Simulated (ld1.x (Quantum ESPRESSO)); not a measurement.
**As (Z = 33): RRKJ pseudisation with PBEsol, scalar-relativistic reference atom.**

ld1.x (Quantum ESPRESSO) 7.5 was run on this input:

```
&input
   title='As', zed=33., rel=1, dft='PBESOL', iswitch=3,
   config='[Ar] 3d10 4s1 4p4 4d-2',
   nld=3, rlderiv=1.80, eminld=-3.0, emaxld=5.0, deld=0.02
 /
 &inputp
   pseudotype=2, tm=.false., lloc=2,
   nlcc=.false.,
   file_pseudopw='As.UPF', file_wfcaegen='ae.wfc', file_wfcncgen='nc.wfc', file_beta='beta', file_chi='chi'
 /
3
4S  1  0   1.00   0.00  1.65  1.65  0.0
4P  2  1   4.00   0.00  1.30  1.30  0.0
4D  3  2  -2.00   0.25  1.25  1.25  0.0
 &test
   configts(1)='4s1 4p4'
 /
```

Command:

```bash
ld1.x < As.in > As.out
```

Resulting log (shortened: banner, matrices, multipoles, cross overlaps and the repeated all-electron block are left out):

```
[... start of the log left out ...]
     final scf error:  2.0E-15 reached in  29 iterations

     Etot =   -4517.722472 Ry,   -2258.861236 Ha,  -61466.745572 eV

     Ekin =    4604.243068 Ry,    2302.121534 Ha,   62643.918248 eV
     Encl =  -10889.670825 Ry,   -5444.835413 Ha, -148161.519456 eV
     Eh   =    1931.552959 Ry,     965.776479 Ha,   26280.116811 eV
     Exc  =    -163.847674 Ry,     -81.923837 Ha,   -2229.261175 eV

     normalization and overlap integrals

     s(1S/1S) =  1.000000  <r> =   0.0455  <r2> =    0.0028  r(max) =   0.0299
     s(2S/2S) =  1.000000  <r> =   0.2029  <r2> =    0.0485  r(max) =   0.1701
     s(2P/2P) =  1.000000  <r> =   0.1773  <r2> =    0.0385  r(max) =   0.1358
     s(3S/3S) =  1.000000  <r> =   0.5987  <r2> =    0.4131  r(max) =   0.5239
     s(3P/3P) =  1.000000  <r> =   0.6174  <r2> =    0.4480  r(max) =   0.5239
     s(3D/3D) =  1.000000  <r> =   0.6770  <r2> =    0.5793  r(max) =   0.4740
     s(4S/4S) =  1.000000  <r> =   1.9158  <r2> =    4.2254  r(max) =   1.6136
     s(4P/4P) =  1.000000  <r> =   2.4777  <r2> =    7.2537  r(max) =   1.9464

     ------------------------ End of All-electron run ------------------------

     --------------------- Generating NC pseudopotential ---------------------

      Generating local pot.: lloc=2, matching radius rcloc =   1.2500

      Wfc   4S  rcut= 1.654  Estimated cut-off energy=       45.25 Ry
     l=   0 Node at 0.46813079
      This function has    1 nodes for 0 < r <    1.654

 %%%%%%%%%%%%%%%%%%%%%%%%%%%%%%%%%%%%%%%%%%%%%%%%%%%%%%%%%%%%%%%%%%%%%%%%%%%%%%
     Error in routine compute_phi (1):
     phi has nodes before r_c
 %%%%%%%%%%%%%%%%%%%%%%%%%%%%%%%%%%%%%%%%%%%%%%%%%%%%%%%%%%%%%%%%%%%%%%%%%%%%%%

     stopping ...
```

The run stopped because the RRKJ expansion in Bessel functions gave a pseudo-wave with a node inside its radius.

The run took about 0.14 s on one core of a shared server CPU.
